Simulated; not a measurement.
All-electron atom: Md0.5+ in [Rn] 5f13 7s1.5 (fractional occupations, a model configuration).

Calculated with a radial shooting solver on a logarithmic mesh with Libxc functionals: Dirac Kohn-Sham, BLYP, spin-unpolarised, spherical densities, point nucleus; open shells are shared between the two j in proportion to 2j + 1.

Energy parts (eV):
part                       energy
total                  -975785.20
kinetic                1275957.45
electron-nucleus      -2594650.30
Hartree                 358533.70
exchange-correlation    -15626.05

Orbitals (lengths in bohr, moments of r in powers of bohr; <r^-3> diverges for s and p1/2; r(max) is where P^2 peaks):
orbital	occ.	eigenvalue (eV)	r(max)	<r^-3>	<r^4>
1s1/2	2	-146256.4	0.006739	-	1.160e-07
2s1/2	2	-28335.15	0.04172	-	0.00001496
2p1/2	2	-27382.59	0.02889	-	8.310e-06
2p3/2	4	-21211.02	0.03909	49880	0.00001881
3s1/2	2	-7356.608	0.1186	-	0.0005326
3p1/2	2	-6927.545	0.1091	-	0.0004445
3p3/2	4	-5470.720	0.1292	12900	0.0008032
3d3/2	4	-4825.064	0.09855	2318	0.0004957
3d5/2	6	-4548.054	0.1037	1678	0.0005824
4s1/2	2	-1971.579	0.2629	-	0.01034
4p1/2	2	-1773.884	0.2582	-	0.01030
4p3/2	4	-1376.615	0.2959	3584	0.01737
4d3/2	4	-1073.099	0.2824	616.7	0.01726
4d5/2	6	-1003.173	0.2927	432.9	0.01978
4f5/2	6	-603.1319	0.2437	112.8	0.01816
4f7/2	8	-583.5918	0.2481	104.2	0.01937
5s1/2	2	-455.9189	0.5336	-	0.1668
5p1/2	2	-374.2118	0.5443	-	0.1924
5p3/2	4	-270.3259	0.6191	930.2	0.3298
5d3/2	4	-152.9776	0.6538	137.7	0.5043
5d5/2	6	-137.7191	0.6770	94.55	0.5907
5f5/2	5.57143	-9.5094	0.7972	13.10	4.973
5f7/2	7.42857	-7.3705	0.8148	11.55	6.621
6s1/2	2	-64.7592	1.119	-	4.173
6p1/2	2	-40.5955	1.212	-	6.938
6p3/2	4	-25.0505	1.440	125.4	15.93
7s1/2	1.5	-6.8020	3.049	-	337.2

The highest occupied level is 7s1/2 at -6.802 eV. Summed over all electrons, <r^2> = 75.29 bohr^2, which gives a Langevin (diamagnetic) susceptibility term of -59.6 x 10^-6 cm^3/mol.

Timing: the calculation behind this needed 0.3 s of wall time on one thread (processor not recorded).
